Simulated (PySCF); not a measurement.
# Vertical ionisation of several complexes

Computed with PySCF 2.14.0, PBE0, def2-SVP on the ligands and scalar-relativistic core potentials on the metal (def2; Stuttgart 1997 for actinides; CRENBL for Ra), no spin-orbit coupling, vacuum. One electron is taken off at the relaxed geometry; the lower of the one or two spin states computed is given. Charges are Mulliken's.

```csv
compound,state,point group,M–first ligand (Å),ionisation energy (eV),−ε(HOMO) (eV),state after,change of charge on M (e),spin on M after (e)
Ra(CN)2,singlet,C2v,2.732,9.73,7.82,doublet,0.30,0.03
NoF2,singlet,C2v,2.050,9.82,6.48,doublet,0.69,0.73
LaH3(NH3),singlet,C3v,2.153,8.00,6.02,doublet,0.39,0.07
ThO2(CO)4,singlet,"Cs, nearly C2v",1.926,7.81,6.04,doublet,0.59,0.08
Y(SH)3(H2O),singlet,C1,2.579,8.83,7.05,doublet,0.18,-0.06
```

(1) What follows for compound Hf(OH)4, state singlet, point group S4, nearly D2d, M–first ligand (Å) 1.932?

One start shape was tried for each compound. Distances are means of the shortest metal–ligand contacts. Open shells may have lower solutions than those found. Not shown here to be minima: ThO2(CO)4, Y(SH)3(H2O). Where the spin on M lies well between 0 and 1 the hole is shared, which such functionals overdo.

Answers

(1) ionisation energy (eV): 10.29, −ε(HOMO) (eV): 8.21, state after: doublet, change of charge on M (e): 0.20, spin on M after (e): -0.17.

Timing: 18 timed runs behind this (inputs of 3 to 11 atoms) took 2.5 s to 21 min of wall time each (median 20 s), on 2 to 4 threads of various Arm Neoverse and Intel Xeon processors. The hosts were shared, so the times are rough.
